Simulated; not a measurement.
The numbers below are computed, except where a source is named.
All-electron atom: Rg in [Rn] 5f14 6d10 7s1 (a chosen configuration; the ground configuration is not known).

Level of theory: Dirac Kohn-Sham, BLYP, spin-unpolarised, spherical densities, point nucleus (a radial shooting solver on a logarithmic mesh with Libxc functionals).

Energy parts (hartree):
total: -46348.4371
kinetic: 67050.2269
electron-nucleus: -129262.9643
Hartree: 16559.4635
exchange-correlation: -695.1632

Orbitals (lengths in bohr, moments of r in powers of bohr):
| orbital | occ. | eigenvalue (hartree) | <r> | <r^2> | <r^4> |
|---|---|---|---|---|---|
| 1s1/2 | 2 | -6915.327 | 0.009897 | 0.0001432 | 6.450e-08 |
| 2s1/2 | 2 | -1398.918 | 0.04070 | 0.002043 | 7.800e-06 |
| 2p1/2 | 2 | -1354.114 | 0.03180 | 0.001331 | 4.150e-06 |
| 2p3/2 | 4 | -973.4476 | 0.04509 | 0.002485 | 0.00001223 |
| 3s1/2 | 2 | -373.2154 | 0.1080 | 0.01353 | 0.0002823 |
| 3p1/2 | 2 | -353.4661 | 0.1002 | 0.01190 | 0.0002310 |
| 3p3/2 | 4 | -261.5773 | 0.1239 | 0.01791 | 0.0005030 |
| 3d3/2 | 4 | -233.9176 | 0.1056 | 0.01311 | 0.0003031 |
| 3d5/2 | 6 | -218.1420 | 0.1121 | 0.01463 | 0.0003690 |
| 4s1/2 | 2 | -105.7314 | 0.2320 | 0.06102 | 0.005331 |
| 4p1/2 | 2 | -96.50176 | 0.2282 | 0.05958 | 0.005202 |
| 4p3/2 | 4 | -70.43181 | 0.2716 | 0.08388 | 0.01017 |
| 4d3/2 | 4 | -57.02797 | 0.2631 | 0.07975 | 0.009663 |
| 4d5/2 | 6 | -52.80659 | 0.2746 | 0.08666 | 0.01135 |
| 4f5/2 | 6 | -35.20241 | 0.2540 | 0.07450 | 0.009376 |
| 4f7/2 | 8 | -33.96587 | 0.2594 | 0.07754 | 0.01010 |
| 5s1/2 | 2 | -26.95139 | 0.4602 | 0.2372 | 0.07814 |
| 5p1/2 | 2 | -22.93819 | 0.4694 | 0.2479 | 0.08661 |
| 5p3/2 | 4 | -15.53708 | 0.5553 | 0.3462 | 0.1689 |
| 5d3/2 | 4 | -9.96531 | 0.5889 | 0.3932 | 0.2267 |
| 5d5/2 | 6 | -8.91998 | 0.6149 | 0.4283 | 0.2694 |
| 5f5/2 | 6 | -2.39507 | 0.7238 | 0.6109 | 0.6339 |
| 5f7/2 | 8 | -2.18127 | 0.7416 | 0.6420 | 0.7045 |
| 6s1/2 | 2 | -4.63823 | 0.9498 | 1.006 | 1.423 |
| 6p1/2 | 2 | -3.24267 | 1.022 | 1.169 | 1.972 |
| 6p3/2 | 4 | -1.76312 | 1.267 | 1.802 | 4.805 |
| 6d3/2 | 4 | -0.29459 | 1.766 | 3.676 | 25.47 |
| 6d5/2 | 6 | -0.19482 | 1.954 | 4.572 | 42.27 |
| 7s1/2 | 1 | -0.31171 | 2.571 | 7.540 | 92.09 |

The highest occupied level is 6d5/2 at -5.301 eV. Summed over all electrons, <r^2> = 79.29 bohr^2, which gives a Langevin (diamagnetic) susceptibility term of -62.8 x 10^-6 cm^3/mol.

Run time: the run behind this needed 0.3 s of wall time on one thread (processor not recorded).
